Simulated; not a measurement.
Input:

Input:
```yaml
crystal:
  periodic: [false, false, false]
  atoms:
    - {symbol: C, position_ang: [1.53788800, -0.00507245, 0.00900371]}
    - {symbol: C, position_ang: [0.06007826, 0.06220676, -0.07739376]}
    - {symbol: C, position_ang: [-0.99362372, 0.71357322, 0.32251957]}
    - {symbol: C, position_ang: [-1.10452683, -0.84476233, -0.24609088]}
    - {symbol: H, position_ang: [1.80518062, -0.92399338, 0.55106033]}
    - {symbol: H, position_ang: [2.00061200, -0.08763088, -0.98291102]}
    - {symbol: H, position_ang: [1.97797608, 0.85910783, 0.52264672]}
    - {symbol: H, position_ang: [-1.28372466, 1.35963751, 1.14481047]}
    - {symbol: H, position_ang: [-1.49893834, -0.76279241, -1.28383829]}
basis:
  gaussian:
    orbitals: aug-cc-pVDZ
total_charge: -1
magnetization: {spin_polarized: false}
correlation: {method: ccsd_t, electrons: outside_noble_gas}
output: {forces: true}
```

### Question
Predict the final energy.

### Answer
-154.83353 Eh (CCSD(T)/aug-cc-pVDZ). The basis has 137 functions. The run takes about 2.7 core-minutes (a rough figure).

It need not be the lowest isomer of its formula. Whether it binds its extra electron was not tested at this geometry.
